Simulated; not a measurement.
Basis-set extrapolation for C$_{3}$H$_{3}$BN$_{2}$ (`CB(C#N)C#N`) (PBE0-D4/def2-TZVP geometry, frozen core). Multiplicity 1, RHF reference.

```json
{"": "HF", "def2-TZVPP": "-249.035982", "def2-QZVPP": "-249.045907"}
{"": "MP2 correlation", "def2-TZVPP": "-0.927482", "def2-QZVPP": "-0.987912"}
{"": "CCSD(T) correlation", "def2-TZVPP": "-0.993972", "def2-QZVPP": "not run"}
```

Energies in hartree. Use E(X) = E(∞) + A·exp(−7.88·√X) for Hartree–Fock and E(X) = E(∞) + B·X^(−2.97) for correlation, with X = 3 and 4, and add CCSD(T) minus MP2 of the smaller set to the MP2 limit.

Task: What is the CCSD(T) energy at the basis-set limit?

Result: HF limit: -249.045907 + (-0.009925) × 0.13774 = -249.04727. MP2 limit: -0.987912 + (-0.060430) × 0.74074 = -1.03267. Higher-order term: -0.993972 − (-0.927482) = -0.06649. Total: -250.14643 hartree, 73.1 kcal/mol below CCSD(T)/def2-TZVPP.

Wall-clock times of runs on this molecule (9 atoms): PBE0-D4/def2-TZVPP single point, 4.4 s; MP2/def2-QZVPP single point, 30 s; PBE0-D4/def2-TZVP relaxation, 56 s; PBE0-D4/def2-TZVP vibrational analysis, 3.6 min. They ran on 2 threads (processor not recorded). The program was a development build.
